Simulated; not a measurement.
Results of a calculation; reference values are marked as such.
Lu, configuration [Xe] 4f14 5d1 6s2.

Code: a radial shooting solver on a logarithmic mesh with Libxc functionals. Model: non-relativistic Kohn-Sham, LDA (Slater exchange, VWN5 correlation), spin-polarised, spherical densities, point nucleus; open shells are filled with parallel spins first (spin-orbit coupling, left out, can overturn this in heavy ions); relativity is left out, which matters for an element this heavy.

Energy parts (hartree):
total: -13848.2348
kinetic: 13842.9089
electron-nucleus: -32987.5103
Hartree: 5575.3254
exchange-correlation: -278.9588

Orbitals (lengths in bohr, moments of r in powers of bohr; <r^-3> diverges for s and p1/2; r(90%) holds 90 % of the orbital's charge):
orbital  occ.  eigenvalue (hartree)  <r^-3>  r(90%)
1s up       1             -2146.884       -  0.0380
1s down     1             -2146.884       -  0.0380
2s up       1             -349.3895       -   0.139
2s down     1             -349.3886       -   0.139
2p up       3             -334.3298   12440   0.124
2p down     3             -334.3291   12440   0.124
3s up       1             -78.46100       -   0.336
3s down     1             -78.46087       -   0.336
3p up       3             -71.53740    2625   0.329
3p down     3             -71.53723    2625   0.329
3d up       5             -58.59173   459.5   0.300
3d down     5             -58.59130   459.5   0.300
4s up       1             -15.08216       -   0.743
4s down     1             -15.08167       -   0.743
4p up       3             -12.24972   587.8   0.766
4p down     3             -12.24918   587.8   0.766
4d up       5              -7.11229   87.74   0.827
4d down     5              -7.11152   87.75   0.827
4f up       7              -0.56793   14.72    1.18
4f down     7              -0.56535   14.76    1.18
5s up       1              -1.87647       -    1.85
5s down     1              -1.86478       -    1.85
5p up       3              -1.11768   73.23    2.14
5p down     3              -1.10339   73.82    2.13
5d up       1              -0.11132   3.511    4.33
5d down     0              -0.09373   3.443    4.50
6s up       1              -0.16059       -    5.76
6s down     1              -0.14822       -    5.92
6p up       0              -0.05855   4.160    7.90
6p down     0              -0.05207   3.667    8.22
7s up       0              -0.00334       -    22.8
7s down     0              -0.00259       -    24.8

The highest occupied level is 5d up at -3.029 eV. The spin density at the nucleus is 0.0443 e/bohr^3 (1s -0.0030, 2s -0.0145, 3s -0.0022, 4s 0.0024, 5s -0.5345, 6s 0.5961). The electron density at the nucleus is 2.554e+05 e/bohr^3. Virial ratio -V/T = 2.00038. For comparison, the ionisation energy in NIST's Atomic Spectra Database is 5.426 eV (measured). In exact Kohn-Sham theory the highest level is minus the ionisation energy, but local and semilocal functionals leave it too shallow, through self-interaction and a potential that decays too fast; potentials with the right tail come closer. Summed over all electrons, <r^2> = 77.51 bohr^2, which gives a Langevin (diamagnetic) susceptibility term of -61.4 x 10^-6 cm^3/mol. The density falls to 0.001 e/bohr^3 at r = 5.17 bohr. Spin moment in Bohr magnetons: 1.

The run behind this took 0.32 s of wall time on one thread (processor not recorded).
